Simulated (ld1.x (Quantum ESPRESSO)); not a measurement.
## How hard is this boron (B) PAW potential?

boron (B), PAW, made with ld1.x (Quantum ESPRESSO) 7.5 (BLYP, scalar-relativistic). Core [He], reference 2s2 2p1. Waves: 2s (bound): rcut 1.00, rcutus 1.30 bohr; 2s channel at 1.05 Ry: rcut 1.00, rcutus 1.30 bohr; 2p (bound): rcut 2.75, rcutus 3.45 bohr; 2p channel at 3.85 Ry: rcut 2.75, rcutus 3.45 bohr. Local part: all-electron potential smoothed inside 1.60 bohr (lloc = -1). Core correction: a·sin(br)/r model core, default radius (ld1.x builds one for every PAW set, though the input has nlcc=.false.). Augmentation charge: BG, radius 1.00 bohr.

The pseudo-atom Hamiltonian at the reference potential is diagonalised in spherical Bessel functions j_l(qr) that vanish at 20 bohr, with q² up to the cutoff. All-electron valence levels (Ry): 2s -0.6836, 2p -0.2600.

**Question.** How do the lowest levels (Ry) of each channel move with the cutoff, and are there ghosts?

**Answer.**

```
cutoff (Ry)     s #1     s #2     p #1    d #1    f #1  Σ f·Δε (mRy)
          8  -0.6708  -0.0167  -0.2599  0.0588  0.1063          25.8
         10  -0.6743  -0.0169  -0.2599  0.0588  0.1063          18.7
         15  -0.6805  -0.0173  -0.2600  0.0588  0.1063           6.4
         18  -0.6827  -0.0174  -0.2600  0.0588  0.1063           1.9
         25  -0.6835  -0.0175  -0.2600  0.0588  0.1063           0.3
         30  -0.6836  -0.0175  -0.2600  0.0588  0.1063           0.2
        400  -0.6837  -0.0175  -0.2600  0.0588  0.1063           0.0
```

Result: no extra level below or beside the all-electron valence levels (s, p, d, f tested); 10 mRy is reached at 15 Ry and 1 mRy at 21 Ry.

Test run stopped at test 1 of 7 (negative rho).

The run behind this took 0.62 s of wall time on one thread (processor not recorded).
